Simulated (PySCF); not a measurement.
Telling isomers of C4H7NO2 apart by NMR

Equivalent nuclei averaged, isolated molecule, relativity neglected, a single conformation. Geometry: GFN2-xTB; GIAO PBE0/pcSseg-1 shieldings; B3LYP/pcJ-1 coupling constants (spin–dipole term left out of most H,H and C,H couplings); PySCF.

Shifts are taken against calculated references (same method and geometry level): ¹H, ¹³C against TMS. Multiplet labels drop J under 1 Hz and among equivalent protons, and merge close values. Unscaled 3J(H,H) run several per cent high. Where no couplings were computed, multiplicities follow the n + 1 count of equivalent neighbours, and m marks all less simple cases (inequivalent or close neighbours, rings, F or P nearby). Acid and N–H amide carbonyl carbons lie up to 10 ppm further downfield in solution (hydrogen bonding). Shifts are as computed. Against solution values, carbons near 30 ppm lie about +3 ppm off and those near 130 ppm about +5 ppm. Of 1211 compounds with measured shifts, 218 miss one by over three times the rms of a fit or turn the order of signals round; such compounds aren't used in these exercises. Groups on amide-type nitrogens are kept apart (slow C–N rotation). Across acyclic CH2–CH2 and CH–CH2 bonds, 3J(H,H) assumes equally populated rotamers. OH and NH positions are gas-phase values without hydrogen bonding to other molecules.

(1) Tabulate the signals of `C/C=N/COC=O`, `[H]/N=C\CCC(=O)O`, `C=COCC(N)=O`, `NC(=O)C1COC1` and their relative energies.

(2) What is the quickest way to tell [H]/N=C\CCC(=O)O from C=COCC(N)=O?

(3) What is the quickest way to tell C/C=N/COC=O from [H]/N=C\CCC(=O)O?

(4) What is the quickest way to tell [H]/N=C\CCC(=O)O from NC(=O)C1COC1?

## Answers

(1) 
| SMILES | carbon types | δC | δH | E rel. (kcal/mol) |
| --- | --- | --- | --- | --- |
| C/C=N/COC=O | 2×CH 1×CH2 1×CH3 | 164.1, 160.8, 84.0, 27.3 | 8.11 (s, 1H), 8.07 (q, 1H), 6.17 (s, 2H), 2.16 (d, 3H) | 11.2 |
| [H]/N=C\CCC(=O)O | 1×C 1×CH 2×CH2 | 176.9, 174.6, 41.3, 31.9 | 11.03 (br s, 1H), 7.68 (t, 1H), 6.18 (br s, 1H), 2.54 (t, 2H), 2.37 (td, 2H) | 0.0 |
| C=COCC(N)=O | 1×C 1×CH 2×CH2 | 168.1, 158.1, 90.4, 68.3 | 6.75 (m, 1H), 6.22 (br, 1H), 4.73 (br, 1H), 4.38 (m, 1H), 4.24 (m, 1H), 4.03 (s, 2H) | 9.5 |
| NC(=O)C1COC1 | 1×C 1×CH 2×CH2 | 175.0, 77.2, 46.6 | 6.15 (br, 1H), 5.20 (m, 2H), 4.65 (br, 1H), 4.60 (m, 2H), 3.10 (m, 1H) | 14.3 |

Energies are electronic energies at PBE0/pcSseg-1 on these geometries, without zero-point or thermal terms, each for the one conformer computed, which needn't be the lowest.

(2) Both give the same number of carbon signals, with the same numbers of each carbon type, so the positions decide. The first has an sp3 CH2 α to a carbonyl at 31.9 ppm, the second a β carbon of an enol-ether or enamine type C=C (CH2) at 90.4 ppm. Their most deshielded carbons lie at 176.9 and 168.1 ppm. In the proton spectra the most deshielded non-exchanging signals are 7.68 (t, J = 5.8 Hz, 1H) and 6.75 (m, 1H).

(3) Both give the same number of carbon signals, but DEPT or the intensities differ. The first has a methyl carbon (CH3) at 27.3 ppm, the second a carboxylic acid carbon (C) at 176.9 ppm. Their most deshielded carbons lie at 164.1 and 176.9 ppm. In the proton spectra the most deshielded non-exchanging signals are 8.11 (s, 1H) and 7.68 (t, J = 5.8 Hz, 1H).

(4) Count the carbon signals: 4 against 3. The first has a C=N carbon (CH) at 174.6 ppm, the second an sp3 CH α to a carbonyl at 46.6 ppm. Their most deshielded carbons lie at 176.9 and 175.0 ppm. In the proton spectra the most deshielded non-exchanging signals are 7.68 (t, J = 5.8 Hz, 1H) and 5.20 (m, 2H).

Wall-clock times with 14 atoms in the input: PBE0/pcSseg-1 NMR shielding (4 runs), 16 to 46 s each; B3LYP/pcJ-1 indirect spin-spin coupling, 61 s. They ran on one thread of various Arm Neoverse and Intel Xeon processors. Each time covers all that its run computed. The hosts were shared with other jobs.
